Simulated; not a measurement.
Ti+, 21 electrons, occupied as [Ar] 3d2.25 4s0.75 (fractional occupations, a model configuration). Method: non-relativistic Kohn-Sham, SCAN, spin-polarised, spherical densities, point nucleus; open shells are filled with parallel spins first; meta-GGA in the generalised Kohn-Sham scheme; computed with a radial shooting solver on a logarithmic mesh with Libxc functionals.

Normalised radial functions P(r) = r R(r), r in bohr:

r,2p down
0.005095,0.0081
0.007601,0.0175
0.01134,0.0374
0.01692,0.0783
0.02524,0.1592
0.03765,0.3106
0.05616,0.5694
0.08378,0.9555
0.125,1.4162
0.188,1.7659
0.2804,1.7091
0.4183,1.1703
0.6241,0.4942
0.931,0.1100
1.389,0.0097
2.072,0.0002
3.091,0.0000
4.611,0.0000
6.879,0.0000
10.26,0.0000

2p down: eigenvalue -453.88 eV, 0 radial nodes, <r> = 0.290 bohr, 90 % of the charge inside 0.476 bohr.

Empty levels of this run are not shown, since the potential may be unsettled where no density lies.

Run time: the calculation behind this needed 0.09 s (wall time) on one thread (processor not recorded).
